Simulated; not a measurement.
Question: The table gives one normalised radial function P(r) = r R(r) of Fl in [Rn] 5f14 6d10 7p4 (r in bohr). Calculated with a radial shooting solver on a logarithmic mesh with Libxc functionals: scalar-relativistic Kohn-Sham, exchange-only r2SCAN, spin-unpolarised, spherical densities, finite nucleus; meta-GGA in the generalised Kohn-Sham scheme; Fermi nuclear charge, rms radius 6.1 fm (estimated from 0.836 A^(1/3) + 0.57 fm).

| r | P |
|---|---|
| 0.001873 | 0.0050 |
| 0.002579 | 0.0080 |
| 0.003552 | 0.0126 |
| 0.004931 | 0.0196 |
| 0.006791 | 0.0295 |
| 0.009352 | 0.0425 |
| 0.01288 | 0.0571 |
| 0.01788 | 0.0692 |
| 0.02462 | 0.0687 |
| 0.0339 | 0.0436 |
| 0.04669 | -0.0114 |
| 0.0643 | -0.0755 |
| 0.08926 | -0.0903 |
| 0.1229 | -0.0058 |
| 0.1693 | 0.1129 |
| 0.2331 | 0.0927 |
| 0.3236 | -0.1003 |
| 0.4457 | -0.1715 |
| 0.6137 | 0.0554 |
| 0.8452 | 0.2773 |
| 1.164 | 0.1437 |
| 1.616 | -0.2547 |
| 2.225 | -0.5592 |
| 3.064 | -0.6019 |
| 4.22 | -0.4340 |
| 5.858 | -0.2097 |
| 8.067 | -0.0665 |
| 11.11 | -0.0125 |

Which n and l does it have? It may be an empty orbital.

Answer: n = 7, l = 1: the number of nodes gives n - l - 1 = 5, the rise at small r (about r^(l+1), flatter next to the nucleus through relativity) gives l, and the extent must fit the shell. The curve is that of 7p. 7p: eigenvalue -4.096 eV, 5 radial nodes at r = 0.0441, 0.125, 0.277, 0.579, 1.32 bohr, <r> = 3.34 bohr, 90 % of the charge inside 5.01 bohr.

Run time: the run behind this took 0.21 s on one thread (processor not recorded).
